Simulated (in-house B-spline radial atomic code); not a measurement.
Removing one electron from the rutherfordium ion Rf⁷⁶⁺

Closed shell [Ar] 3d10. Computed with a B-spline radial code for spherical atoms: Koopmans values of Dirac-Hartree-Fock plus a diagonal self-energy, in second order or with its direct term screened (direct RPA, with the hole-particle interaction, or full time-dependent Hartree-Fock), linearised in energy; no-pair Dirac-Coulomb Hamiltonian, finite nucleus. Shifts add to the Koopmans value (the ΔSCF shift is orbital relaxation alone); the final value takes TDHF screening with Breit and QED.

Command:
```bash
python run_mb.py task.json out
```
Settings (nuclear radius in fm, box in bohr, cutoff in hartree):
```
basis_form          2
Z                   104
core_configuration  [Ar] 3d10
rms_radius          5.95324
mass_number         267
speed_of_light      137.036
box_radius          1.903
lmax                7
intervals           55
virtual_cutoff      43264.0
```

Run time, properties included: 29 s on 1 thread of Arm Neoverse N1, with other jobs on the host.

Energies in eV:

```
subshell  Koopmans  ΔSCF shift  second order  direct RPA  hole-particle    TDHF  Breit + QED     final
   3d5/2  10185.49      -3.777             ?           ?              ?       ?            ?         ?
   3d3/2  10528.25      -4.468        -2.758      -2.198         -2.386  -2.416      -16.425  10509.41
   3p3/2  11145.92      -2.921        -4.340      -3.708         -3.933  -3.961      -21.283  11120.67
   3p1/2  12964.83      -4.523        -8.002      -6.720         -7.228  -7.289      -41.886  12915.65
```

Question: What does the self-energy do to 3d5/2?

Answer: It shifts the removal energy by -2.137 eV in second order, -1.679 with direct RPA, -1.841 with the hole-particle term and -1.864 with TDHF screening (quasi-particle weight 0.999); Breit and QED add -11.961 eV. The final value is 10171.67 eV, against 10170 ± 110 eV (NIST, tabulated theory).
